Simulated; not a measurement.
Candidate structures and what became of them. H4O3Si2, drawn as O[SiH]1O[SiH2]O1. Multiplicity 1 throughout.

Atoms are numbered as in this geometry, which each start damages in one way:

```xyz
9

O      2.1468     0.2751     0.3052
Si     0.7176    -0.4983    -0.2473
O     -0.4897    -0.5004     0.9715
Si    -1.4134     0.5509    -0.0231
O     -0.2033     0.5537    -1.2412
H      2.5164    -0.3426     0.9852
H      0.9394    -1.8217    -0.8494
H     -2.6488    -0.0957    -0.4910
H     -1.5648     1.8791     0.5901
```
Charge 0, spin multiplicity 1.

Method: B3LYP (VWN5)/def2-TZVP, restricted.

ΔE is the electronic energy of the final structure above the lowest one found. Bonds are judged by distance (1.2 times the sum of covalent radii, 1.32 for bridging hydrogen, 1.5 where pieces are held stiffly; atoms across a flat four-ring of two O, N, S or halogen bridges, and doubly bridged s-block atoms, are not joined). These are local relaxations, not a global search.

```json
[
 {"": "A", "start": "H6 moved onto Si4", "first stationary point": "very flat minimum", "final structure": "(withheld)", "point group": "C1", "ΔE (kcal/mol)": "(withheld)"},
 {"": "B", "start": "H7 moved onto O3", "first stationary point": "minimum", "final structure": "lost Si–O, Si–H; formed O–H (bonds: 2 H–O, 2 H–Si, 4 O–Si)", "point group": "C1", "ΔE (kcal/mol)": "(withheld)"},
 {"": "C", "start": "bond Si4-H8 stretched by 0.9 A", "first stationary point": "minimum", "final structure": "same bonds", "point group": "Cs", "ΔE (kcal/mol)": "0.0"}
]
```

Q: Estimate the withheld entries.

A: 
- A, ΔE (kcal/mol): 34.4
- B, ΔE (kcal/mol): 25.4
- A, final structure: O=[SiH]O[SiH2]O
